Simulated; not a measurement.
Task: Species: Mc I. Configuration: [Rn] 5f14 6d10 7s2 7p3 (a chosen configuration; the ground configuration is not known). Calculated with a radial shooting solver on a logarithmic mesh with Libxc functionals: Dirac Kohn-Sham, HCTH/407, spin-unpolarised, spherical densities, point nucleus; open shells fill j = l - 1/2 first.

Spin-orbit splittings of the eigenvalues, e(l+1/2) - e(l-1/2), with zeta = 2 splitting/(2l+1) and mean radii in bohr:

shell  occ.  splitting (eV)  zeta (eV)  <r> j=l-1/2  <r> j=l+1/2
2p        6           12750       8503      0.02918      0.04325
3p        6            3104       2069      0.09336       0.1185
3d       10               ?          ?       0.1008       0.1074
4p        6           893.5      595.7       0.2128       0.2583
4d       10           138.4      55.35       0.2493       0.2610
4f       14           41.13      11.75       0.2398       0.2453
5p        6           261.4      174.3       0.4342       0.5220
5d       10           35.90      14.36       0.5482       0.5734
5f       14           7.992      2.284       0.6485       0.6637
6p        6           58.51      39.01       0.9112        1.135
6d       10           4.953      1.981        1.419        1.523
7p        3           4.914      3.276        2.534        4.001

Estimate the 3d splitting.

Result: 506.2 eV (zeta = 202.5 eV).

Timing: the calculation behind this needed 0.31 s on one thread (processor not recorded).
